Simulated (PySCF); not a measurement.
**Dipole polarisabilities along group 16**

Calculated with PySCF 2.14 for the ground configurations, without spin-orbit coupling: coupled response for Hartree-Fock and DFT, finite fields for MP2 and CCSD(T), with O 1s2; S [Ne]; Se 3s2 3p6 3d10; Te 4s2 4p6 4d10; Po 5s2 5p6 5d10 frozen. Mean α in bohr³, C₆ of like pairs in atomic units.

```tsv
species	α UHF	α PBE	α PBE0	α MP2	α CCSD(T)	α recommended (Schwerdtfeger and Nagle)	C₆ UHF	C₆ PBE	C₆ PBE0
O [He] 2s2 2p4 (aug-cc-pVDZ-DK, spin-free X2C)	4.182	4.789	4.558	4.434	4.508	5.3 ± 0.2	12.11	14.10	13.38
S [Ne] 3s2 3p4 (aug-cc-pVDZ-DK, spin-free X2C)	17.74	18.99	18.45	17.94	18.12	19.4 ± 0.1	122.6	132.5	128.1
Se [Ar] 3d10 4s2 4p4 (aug-cc-pVDZ-PP with ECP10MDF, ECP)	23.80	25.91	24.99	24.16	24.44	28.9 ± 1	196.9	217.3	208.3
Te [Kr] 4d10 5s2 5p4 (aug-cc-pVDZ-PP with ECP28MDF, ECP)	36.60	39.19	37.94	36.96	37.35	38 ± 4	394.8	425.3	409.7
Po [Xe] 4f14 5d10 6s2 6p4 (aug-cc-pVDZ-PP with ECP60MDF, ECP)	43.08	46.81	45.09	43.86	44.36	44 ± 4	510.9	561.0	536.8
```

Hartree-Fock lacks correlation. MP2 and CCSD(T) carry the error of the frozen core. All values carry a basis error, and heavy open shells lack spin-orbit coupling.

Run times: 3 of the runs behind this (PySCF) needed 0.3 to 1.6 s of wall time each, on one thread of Arm Neoverse V2. The hosts were shared with other jobs, which can slow a run. Work shared with other runs, such as the integrals, isn't counted.
